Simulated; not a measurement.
Two isomers of CH6OSSi2: A = `OC1([SiH3])[SiH2]S1`, B = `CS[Si]O[SiH3]`.

Program: an electronic-structure code. Geometries: PBE0-D4/def2-TZVP. ΔE: electronic, gas phase. CCSD(T)/CBS adds triple-zeta CCSD(T) − MP2 to the extrapolated MP2 energy (def2 sets, frozen cores). Functionals use def2-TZVPP. B3LYP here is the variant with VWN-RPA as its local correlation; programs differ in this. Each species was taken in one conformer, which may not be the lowest.

A:

```xyz
11

O    -0.065    1.776    0.414
C     0.063    0.407    0.234
Si    0.920   -0.006   -1.386
Si   -1.075   -0.835    1.026
S     0.892   -0.550    1.664
H    -0.526    1.959    1.240
H     0.209    0.653   -2.513
H     0.859   -1.480   -1.554
H     2.333    0.449   -1.355
H    -2.154   -0.272    1.871
H    -1.457   -2.100    0.359
```

B:

```xyz
11

C     1.8410    1.1832   -0.4549
S     0.8535    2.3068    0.5670
Si   -0.9669    1.3164    1.0983
O    -0.7864   -0.1498    0.3539
Si   -1.5931   -1.5710    0.1511
H     1.3236    0.2339   -0.5793
H     2.8008    1.0215    0.0341
H     2.0036    1.6470   -1.4269
H    -1.8347   -1.7766   -1.2980
H    -2.8899   -1.5387    0.8759
H    -0.7515   -2.6725    0.6788
```

Which isomer does CCSD(T)/CBS put lower? Give the gap. (Estimate.)

Computed: B, by 263.2 kJ/mol.

Give E(B) − E(A) in kJ/mol with CCSD(T)/def2-TZVPP, r2SCAN-D4, B2PLYP, B3LYP-D4, HF/def2-TZVPP, ωB97M-V, MP2/def2-TZVPP. (Best estimate.)

Computed: CCSD(T)/def2-TZVPP -266.4, r2SCAN-D4 -247.5, B2PLYP -274.8, B3LYP-D4 -275.3, HF/def2-TZVPP -304.3, ωB97M-V -269.3, MP2/def2-TZVPP -259.0. None reverses the order clearly.

Largest T1 diagnostic: 0.014.

In def2-TZVPP, CCSD(T) changes the Hartree–Fock value by +37.9 kJ/mol (the triples alone add +8.3 kJ/mol) and MP2 changes it by +45.4 kJ/mol. From PBE to PBE0 (25 % exact exchange), in def2-TZVPP and without D4, E(B) − E(A) moves by −5.3 kJ/mol.

Wall-clock times of runs on species here (11 atoms): PBE0-D4/def2-TZVPP single point (2 runs), 2.9 to 7.5 s each; B97M-V/def2-TZVPP single point, 6 s; B3LYP-D4/def2-TZVPP single point (2 runs), 4.4 to 11 s each; wB97M-V/def2-TZVPP single point (2 runs), 8.5 to 26 s each; PBE0-D4/def2-TZVP vibrational analysis, 2.1 min; CCSD(T)/def2-TZVPP single point (2 runs), 1.7 to 5.2 min each. They ran on 4 threads of Arm Neoverse N1 or Intel Xeon Platinum 8488C. The hosts were shared, and the program was a development build.
